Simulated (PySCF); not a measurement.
H$_{2}$BF$_{3}$S (SMILES FB(F)F.S), singlet, geometry from GFN2-xTB. Base run: CCSD(T)/cc-pVDZ run with PySCF.

Input for PySCF:
```python
from pyscf import gto, scf, cc

mol = gto.Mole()
mol.atom = '''
    B     0.56914598    0.49601727   -0.01603552
    F     1.51009080   -0.19904397   -0.62570945
    F     0.63466808    0.58430020    1.30749918
    F     0.00402732    1.49856714   -0.66257542
    S    -1.21730826   -1.08038600   -0.10644700
    H    -0.72541624   -1.79692054    0.90435850
    H    -1.98245726   -0.35140030    0.70604247
'''
mol.basis = 'cc-pvdz'
mol.verbose = 4
mol.max_memory = 1800
mol.build()

mf = scf.RHF(mol)
mf.kernel()

mycc = cc.CCSD(mf, frozen=9)
mycc.kernel()
et = mycc.ccsd_t()
print('E(CCSD(T)) = %.10f' % (mycc.e_tot + et))
```

Variants of this job, named by their change:

```json
[
 {"change": "base", "ΔE vs base (kcal/mol)": "0.000", "MP2 correlation (Eh)": "-0.78741", "CC correlation without the perturbative part (Eh)": "-0.81469", "basis functions": "84", "core-seconds (rough)": "30"},
 {"change": "method = cisd", "ΔE vs base (kcal/mol)": "___", "MP2 correlation (Eh)": "-", "CC correlation without the perturbative part (Eh)": "-", "basis functions": "84", "core-seconds (rough)": "10"},
 {"change": "method = mp2", "ΔE vs base (kcal/mol)": "26.60", "MP2 correlation (Eh)": "-0.78741", "CC correlation without the perturbative part (Eh)": "-", "basis functions": "84", "core-seconds (rough)": "3"},
 {"change": "method = ccsd", "ΔE vs base (kcal/mol)": "9.48", "MP2 correlation (Eh)": "-0.78741", "CC correlation without the perturbative part (Eh)": "-0.81469", "basis functions": "84", "core-seconds (rough)": "20"}
]
```

**Question.** Complete the blanks.

**Answer.** 
- method = cisd, ΔE vs base (kcal/mol): 82.3
